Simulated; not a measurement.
Reactions of C2H8NSc, SMILES `[CH3][Sc]([CH3])[NH2]`.

Program: an electronic-structure code. Geometries: PBE0-D4/def2-TZVP. ΔE: electronic, gas phase. CBS: MP2 limit from def2 TZ/QZ plus the TZ coupled-cluster correction, frozen cores. This one scheme is used for every species. DFT in def2-TZVPP. For Mg, Sc outer-core shells are correlated without core-valence functions, which leaves a few kJ/mol of doubt a bond. Scalar relativity is left out up to krypton. One conformer a species, not always the lowest.

| reaction | CCSD(T)/def2-SVP (kcal/mol) | HF/CBS(def2) (kcal/mol) | ωB97X-V (kcal/mol) | CCSD(T)/CBS(def2) (kcal/mol) |
| --- | --- | --- | --- | --- |
| `[CH3][Sc]([CH3])[NH2]` + NH₃ → `[CH3][Sc]([NH2])[NH2]` + CH₄ | -32.6 | -31.2 | -30.8 | -30.1 |
| `[CH3][Sc]([CH3])[NH2]` + HCl → `[CH3][Sc]([CH3])[Cl]` + NH₃ | -28.5 | -33.3 | -29.6 | -29.2 |
| `[CH3][Sc]([CH3])[NH2]` + `O[SiH3]` → `[CH3][Sc]([NH2])[O][SiH3]` + CH₄ | -63.4 | -58.2 | -55.7 | -55.9 |
| `[CH3][Sc]([CH3])[NH2]` + H–F → `[CH3][Sc]([CH3])[F]` + NH₃ | -34.3 | -33.5 | -32.8 | -29.4 |
| `[CH3][Sc]([CH3])[NH2]` + `[NH2][Mg][O][SiH3]` → `[CH3][Sc]([NH2])[O][SiH3]` + `[CH3][Mg][NH2]` | -15.7 | -11.9 | -13.9 | -13.6 |
| `[CH3][Sc]([CH3])[NH2]` + CH₄ → `[CH3][Sc]([CH3])[CH3]` + NH₃ | 35.1 | 33.2 | 32.1 | 31.4 |

Largest T1 diagnostic: 0.014, for `[CH3][Sc]([NH2])[O][SiH3]`.

Wall times of runs on species here: PBE0-D4/def2-TZVP vibrational analysis (13 runs), 1.2 s to 3.1 min each. They ran on 2 to 4 threads of various AMD EPYC, Arm Neoverse and Intel Xeon processors (where recorded), plus one NVIDIA H100 GPU for one of the runs. Some shared hosts and GPUs; development build.
